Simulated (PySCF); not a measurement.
C3H2F3 (SMILES F/C=C/[C](F)F), doublet (typed; the unrestricted solution is spin-contaminated), at the geometry optimised at the base level. Base run: PySCF with HF/STO-3G, frequencies.

Here is a job for PySCF.
```python
from pyscf import gto, scf
from pyscf.hessian import thermo

mol = gto.Mole()
mol.atom = '''
    F     2.691972   -0.187418    0.179068
    C     1.446682    0.311156    0.008775
    C     0.314031   -0.518819    0.126412
    C    -1.002383   -0.052800   -0.040648
    F    -2.088508   -0.847620    0.071931
    F    -1.311504    1.230310   -0.329094
    H     1.377067    1.373708   -0.220447
    H     0.445322   -1.568378    0.356066
'''
mol.basis = 'sto-3g'
mol.charge = 0
mol.spin = 1
mol.verbose = 3
mol.build()

mf = scf.UHF(mol)
mf.kernel()
hess = mf.Hessian().kernel()
freq = thermo.harmonic_analysis(mf.mol, hess)
print('frequencies / cm-1', freq['freq_wavenumber'].round(1))
th = thermo.thermo(mf, freq['freq_au'], 298.15, 101325)
thermo.dump_thermo(mf.mol, th)
```

The base run was repeated with changes; each row names its change, and settings that it needs were set with it.

```json
[
 {"change": "base", "lowest frequency (cm⁻¹, imaginary negative)": "165", "highest frequency (cm⁻¹)": "3725", "ZPE (kcal/mol)": "30.37", "G - E (kcal/mol)": "11.09", "S (cal/mol/K)": "79.4", "symmetry number": "1"},
 {"change": "geometry = the start, not optimised at this level", "lowest frequency (cm⁻¹, imaginary negative)": "-51", "highest frequency (cm⁻¹)": "3796", "ZPE (kcal/mol)": "30.55", "G - E (kcal/mol)": "10.67", "S (cal/mol/K)": "81.3", "symmetry number": "1"},
 {"change": "pressure (Pa) = 100", "lowest frequency (cm⁻¹, imaginary negative)": "165", "highest frequency (cm⁻¹)": "3725", "ZPE (kcal/mol)": "30.37", "G - E (kcal/mol)": "6.99", "S (cal/mol/K)": "93.2", "symmetry number": "1"},
 {"change": "isotope = D at atom 7", "lowest frequency (cm⁻¹, imaginary negative)": "162", "highest frequency (cm⁻¹)": "3725", "ZPE (kcal/mol)": "28.18", "G - E (kcal/mol)": "-", "S (cal/mol/K)": "-", "symmetry number": "-"},
 {"change": "rotations projected out = off", "lowest frequency (cm⁻¹, imaginary negative)": "-1", "highest frequency (cm⁻¹)": "3725", "ZPE (kcal/mol)": "30.38", "G - E (kcal/mol)": "3.75", "S (cal/mol/K)": "108.0", "symmetry number": "1"},
 {"change": "temperature (K) = 1500", "lowest frequency (cm⁻¹, imaginary negative)": "165", "highest frequency (cm⁻¹)": "3725", "ZPE (kcal/mol)": "30.37", "G - E (kcal/mol)": "-119.24", "S (cal/mol/K)": "129.2", "symmetry number": "1"},
 {"change": "temperature (K) = 200", "lowest frequency (cm⁻¹, imaginary negative)": "165", "highest frequency (cm⁻¹)": "3725", "ZPE (kcal/mol)": "30.37", "G - E (kcal/mol)": "18.51", "S (cal/mol/K)": "71.6", "symmetry number": "1"},
 {"change": "geometry = optimised, then displaced by 0.05 Å", "lowest frequency (cm⁻¹, imaginary negative)": "-368", "highest frequency (cm⁻¹)": "3793", "ZPE (kcal/mol)": "30.14", "G - E (kcal/mol)": "12.03", "S (cal/mol/K)": "70.7", "symmetry number": "1"}
]
```

Harmonic values, unscaled, for an ideal gas; the base geometry was optimised at the base level, and rows that don't name a geometry use it. With rotations not projected out, they stay in the list as near-zero frequencies and are counted a second time as vibrations, so that row's S and G - E are artefacts. The start and the displaced geometry are not stationary points and their imaginary modes are left out of the sums, so their ZPE, S and G - E are not those of the molecule.

Open shells are given as the SCF converged; they aren't shown to be the lowest states.
